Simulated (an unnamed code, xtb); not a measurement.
One start, two levels: GeH3(tBu), start shape: square pyramidal with the centre at the apex.

```xyz
17

Ge    -1.3170     0.9060     1.0902
C      0.1471     0.0376     0.0298
C      1.4974     0.5112     0.5565
C      0.0031     0.4263    -1.4376
C      0.0414    -1.4767     0.1735
H     -1.4411    -0.5096     1.5713
H     -2.8042     0.7249     1.0092
H     -1.5848     1.4912    -0.2657
H      2.3120     0.0405     0.0060
H      1.5924     1.5910     0.4507
H      1.6085     0.2597     1.6116
H      0.0590     1.5080    -1.5558
H     -0.9545     0.0878    -1.8315
H      0.7961    -0.0233    -2.0348
H     -0.9312    -1.8279    -0.1714
H      0.1643    -1.7714     1.2142
H      0.8115    -1.9750    -0.4159
```
Charge 0, spin multiplicity 1.

With GFN2-xTB in xtb the first stationary point (minimum of the loosely bound pieces) lies 74.4 kcal/mol below the start; it ends as a complex of C4H10Ge + H2 (closest contact H6···H7 2.6 Å), SMILES C[C](C)(C)[GeH].[H][H]; point group C1.

Problem. What does PBE0/def2-TZVP, restricted as run in the unnamed code give from the same start?

Solution. A different structure: the first stationary point (minimum) lies 130.3 kcal/mol below the start; the intended bonds are there, in a shape that is tetrahedral; point group C3v.
Distances (Å): Ge1–C2 1.982, Ge1–H6 1.542, Ge1–H7 1.542, Ge1–H8 1.542, C2–C3 1.525, C2–C4 1.525, C2–C5 1.525, C3–H9 1.097, C3–H10 1.094, C3–H11 1.094, C4–H12 1.094, C4–H13 1.094, C4–H14 1.097, C5–H15 1.094 (the first ones only); angles (°): C2–Ge1–H6 110.3, C2–Ge1–H7 110.3, C2–Ge1–H8 110.3, H6–Ge1–H7 108.6, H6–Ge1–H8 108.6, H7–Ge1–H8 108.6, Ge1–C2–C3 109.0, Ge1–C2–C4 109.0, Ge1–C2–C5 109.0, C3–C2–C4 110.0, C3–C2–C5 110.0, C4–C2–C5 110.0, C2–C3–H9 110.1, C2–C3–H10 111.9 (the first ones only). The multiplicity was held at 1; other spin states were not compared, and one may lie lower.
GFN2-xTB: Distances between the pieces and their soft modes are only loosely converged. Bonds are judged by distance (1.2 times the sum of covalent radii, 1.32 for bridging hydrogen, 1.5 where pieces are held stiffly; atoms across a flat four-ring of two O, N, S or halogen bridges, and doubly bridged s-block atoms, are not joined).
